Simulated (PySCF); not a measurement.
CCl$_{3}$NOSi, singlet, geometry from GFN2-xTB.

Input for PySCF:
```python
from pyscf import gto, scf, dft, solvent

mol = gto.M(
    atom='''
O     3.63553697    0.30304883    0.15574511
C     2.50615727    0.12164792    0.04554688
N     1.35115317   -0.12333501   -0.10927878
Si   -0.36127482   -0.04794239   -0.02810625
Cl   -0.90020481   -0.20720256    1.89625697
Cl   -1.01000779   -1.59416068   -1.11296304
Cl   -0.94399117    1.70608444   -0.80451766
''',
    basis='6-31g',
    verbose=4,
)

mf = dft.RKS(mol)
mf.xc = 'pbe0'
mf = mf.PCM()
mf.with_solvent.method = 'IEF-PCM'
mf.with_solvent.eps = 8.93
mf.kernel()
mf.analyze()
```

### Question
Estimate the dipole moment that PBE0/6-31G, IEF-PCM(dichloromethane) (PySCF) returns for this input.

### Answer
0.67 D

### Question
Predict the nuclear repulsion energy from PBE0/6-31G, IEF-PCM(dichloromethane).

### Answer
588.4480 Eh

### Question
Predict the HOMO energy from PBE0/6-31G, IEF-PCM(dichloromethane).

### Answer
-9.24 eV

### Question
What is the computed number of basis functions (PBE0/6-31G, IEF-PCM(dichloromethane))?

### Answer
79

### Question
What HOMO-LUMO gap does PBE0/6-31G, IEF-PCM(dichloromethane) give?

### Answer
8.22 eV

### Question
What is the computed total energy (PBE0/6-31G, IEF-PCM(dichloromethane))?

### Answer
-1837.3314 Eh
